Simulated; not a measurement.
`Cl[SiH2][SeH]`. Total charge 0; spin multiplicity 1.

```tsv
atom	x (Å)	y (Å)	z (Å)
Cl1	1.922	-0.715	1.147
Si2	0.078	-0.117	0.484
Se3	0.313	0.287	-1.738
H4	-0.891	-1.205	0.743
H5	-0.313	1.103	1.226
H6	-1.109	0.646	-1.861
```

**Question.** What are the harmonic wavenumbers in cm⁻¹ at PBE0-D4/def2-TZVP (finite differences of forces, unscaled)? (Best estimate.)

**Answer.** The calculation gave: 72, 132, 407, 554, 561, 644, 659, 844, 960, 2241, 2251, 2431.

**Question.** Is this a minimum?

**Answer.** Yes, all 12 modes are real.

**Question.** Give the ideal-gas thermochemistry at 298.15 K and 1 bar (rigid rotor, harmonic oscillator; point group Cs, symmetry number 1).

**Answer.** Zero-point energy 70.3 kJ/mol; H(298) − E = 86.8 kJ/mol; entropy 325.8 J/(mol·K), of which translation 171.0, rotation 112.9, vibration 42.0; G(298) − E = -10.3 kJ/mol. Modes under 100 cm⁻¹ are hindered rotations or soft bends, so the harmonic entropy is rough.

**Question.** Rotational constants (cm⁻¹)?

**Answer.** 0.3626, 0.05328, 0.04722.

Wall times of runs on this molecule (6 atoms): PBE0-D4/def2-TZVP relaxation, 13 s; PBE0-D4/def2-TZVP vibrational analysis, 80 s. They ran on 2 threads (processor not recorded). The program was a development build.
